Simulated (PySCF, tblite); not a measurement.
Parent: `[CH2:1]=[CH:2]/[CH:3]=[N:4]/[NH2:5]` with C1–C2–C3–N4 179°, C3–N4–N5–H 17° and 158°, C3H6N2.

The geometries are computed with GFN2-xTB (gas phase). One conformer each, not checked by frequencies here.

```json
{"coordinate of the parent": "C1=C2", "value": "1.330 Å"}
{"coordinate of the parent": "C2–C3", "value": "1.438 Å"}
{"coordinate of the parent": "C3=N4", "value": "1.275 Å"}
{"coordinate of the parent": "N4–N5", "value": "1.336 Å"}
{"coordinate of the parent": "C1–C2–C3", "value": "123.6°"}
{"coordinate of the parent": "C2–C3–N4", "value": "120.2°"}
{"coordinate of the parent": "C3–N4–N5", "value": "120.6°"}
```

Q: How does the shared frame change in `[CH2:1]=[CH:2]/[C:3](=[N:4]\[NH2:5])[C:6]([F:7])([F:8])[F:9]` with C1–C2–C3–N4 178°, C3–N4–N5–H -12° and -169°, C4H5F3N2? Atoms pair as C1 = C1, C2 = C2, C3 = C3, N4 = N4, N5 = N5 (parent first).

A: 
```csv
parent,relative,value in the relative,change
C1=C2,C1=C2,1.330 Å,0.000
C2–C3,C2–C3,1.452 Å,+0.014
C3=N4,C3=N4,1.285 Å,+0.010
N4–N5,N4–N5,1.312 Å,-0.024
C1–C2–C3,C1–C2–C3,125.9°,+2.3
C2–C3–N4,C2–C3–N4,128.5°,+8.3
C3–N4–N5,C3–N4–N5,124.8°,+4.2
```

Of the parent's bonds, N4–N5 changes most (-0.024 Å). Bonds of the relative outside the shared frame: C3–C6 1.508, C6–F7 1.349, C6–F8 1.348, C6–F9 1.335 Å.

Q: How does the shared frame change in `[CH2:1]=[CH:2]/[CH:3]=[N:4]/[NH:5][CH2:6][CH:7]([CH3:8])[CH3:9]` with C1–C2–C3–N4 -179°, C3–N4–N5–C6 -161°, N4–N5–C6–C7 78°, N5–C6–C7–C8 61°, C7H14N2? Atoms pair as C1 = C1, C2 = C2, C3 = C3, N4 = N4, N5 = N5 (parent first).

A: 
```csv
parent,relative,value in the relative,change
C1=C2,C1=C2,1.331 Å,+0.001
C2–C3,C2–C3,1.435 Å,-0.003
C3=N4,C3=N4,1.277 Å,+0.002
N4–N5,N4–N5,1.326 Å,-0.010
C1–C2–C3,C1–C2–C3,123.7°,+0.1
C2–C3–N4,C2–C3–N4,120.4°,+0.2
C3–N4–N5,C3–N4–N5,120.8°,+0.2
```

Of the parent's bonds, N4–N5 changes most (-0.010 Å). Bonds of the relative outside the shared frame: N5–C6 1.439, C6–C7 1.540, C7–C8 1.527, C7–C9 1.526 Å.

Q: How does the shared frame change in `[CH2:1]=[CH:2]/[CH:3]=[N:4]/[NH:5][CH2:6][CH2:7][CH2:8][CH3:9]` with C1–C2–C3–N4 179°, C3–N4–N5–C6 161°, N4–N5–C6–C7 -77°, N5–C6–C7–C8 -64°, C6–C7–C8–C9 -175°, C7H14N2? Atoms pair as C1 = C1, C2 = C2, C3 = C3, N4 = N4, N5 = N5 (parent first).

A: 
```csv
parent,relative,value in the relative,change
C1=C2,C1=C2,1.331 Å,+0.001
C2–C3,C2–C3,1.436 Å,-0.002
C3=N4,C3=N4,1.277 Å,+0.002
N4–N5,N4–N5,1.326 Å,-0.010
C1–C2–C3,C1–C2–C3,123.7°,+0.1
C2–C3–N4,C2–C3–N4,120.3°,+0.1
C3–N4–N5,C3–N4–N5,120.9°,+0.3
```

Of the parent's bonds, N4–N5 changes most (-0.010 Å). Bonds of the relative outside the shared frame: N5–C6 1.440, C6–C7 1.535, C7–C8 1.527, C8–C9 1.524 Å.

Q: How does the shared frame change in `[CH2:1]=[CH:2]/[C:3]([CH2:4][CH2:5][CH2:6][CH3:7])=[N:8]\[NH2:9]` with C1–C2–C3–C4 2°, C2–C3–C4–C5 178°, C3–C4–C5–C6 177°, C4–C5–C6–C7 180°, C3–N8–N9–H -160° and -22°, C7H14N2? Atoms pair as C1 = C1, C2 = C2, C3 = C3, N4 = N8, N5 = N9 (parent first).

A: 
```
  parent  relative  value in the relative  change
   C1=C2     C1=C2                1.330 Å   0.000
   C2–C3     C2–C3                1.457 Å  +0.019
   C3=N4     C3=N8                1.280 Å  +0.005
   N4–N5     N8–N9                1.342 Å  +0.006
C1–C2–C3  C1–C2–C3                 125.8°    +2.2
C2–C3–N4  C2–C3–N8                 125.9°    +5.7
C3–N4–N5  C3–N8–N9                 124.7°    +4.1
```

Of the parent's bonds, C2–C3 changes most (+0.019 Å). Bonds of the relative outside the shared frame: C3–C4 1.507, C4–C5 1.525, C5–C6 1.526, C6–C7 1.524 Å.

Time and hardware: on one thread of Arm Neoverse V2 (where recorded), GFN2-xTB geometry optimisation in tblite, 0.58 s. Some hosts were shared, so the times are rough.
